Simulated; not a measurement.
`BrB1CN1` → B• + Br• + C• + 3 H• + N•  (atomization)

Isolated molecules relaxed with PBE0-D4/def2-TZVP; ΔE leaves out vibrations. CCSD(T)/CBS is the MP2 limit (def2-TZVPP, def2-QZVPP) plus CCSD(T) − MP2 in def2-TZVPP, frozen cores. This one scheme is used for every species, atoms too. Functionals use def2-TZVPP. Open shells (•) are unrestricted, without spin–orbit coupling. Spin–orbit coupling would lower the free atoms: a little for B, C; clearly for Br. Bonds to Br are less sure, by a few kJ/mol each and by 10 to 20 or more in all where they break to atoms, as the def2 sets lack core-valence functions. Scalar relativity is left out up to krypton.

`BrB1CN1`:

Cartesian coordinates in Å:
```
Br -0.440 0.667 -2.608
B -0.146 0.165 -0.817
C 0.226 0.432 0.663
N -0.152 -0.859 0.045
H -0.492 0.863 1.360
H 1.263 0.531 0.980
H -0.259 -1.799 0.377
```

```
        level  ΔE (kJ/mol)
    r2SCAN-D4       2618.8
HF/def2-TZVPP       1819.0
```

**Question.** What does CCSD(T)/CBS give? (Estimate.)

**Answer.** The calculation gave: +2589.1 kJ/mol. The listed levels differ from it by 29.7, -770.1 kJ/mol.

Largest T1 diagnostic among the species: 0.014.

From BLYP to BHLYP (50 % exact exchange), in def2-TZVPP and without D4, ΔE moves by −88.6 kJ/mol: exact exchange takes away binding that semilocal exchange gives to molecules. The D4 term adds +20.4 kJ/mol with B3LYP and +10.5 kJ/mol with PBE0; it sums over pairs of atoms, weighted by their polarisabilities, and B3LYP, whose exchange is more repulsive, gets the larger term. In def2-TZVPP, CCSD(T) changes the Hartree–Fock value by +691.7 kJ/mol (the triples alone add +51.0 kJ/mol) and MP2 changes it by +769.5 kJ/mol; breaking electron pairs costs correlation energy, which Hartree–Fock lacks.

B3LYP here is the variant with VWN-RPA as its local correlation; programs differ in this.

For atomizations the MP2-based limit and the directly extrapolated one differ by several kJ/mol either way, and by 10 to 25 for some Ge, Se and Sn compounds, so smaller differences from it don't rank the levels.

Wall-clock times of runs on species here (7 atoms): PBE0-D4/def2-TZVPP single point, 2.7 s; r2SCAN-D4/def2-TZVPP single point, 4.7 s; MP2/def2-QZVPP single point, 16 s; PBE0-D4/def2-TZVP relaxation, 22 s; CCSD(T)/def2-TZVPP single point, 71 s; PBE0-D4/def2-TZVP vibrational analysis, 1.7 min. They ran on 2 threads of Arm Neoverse V2. The hosts were shared with other jobs. The program was a development build.
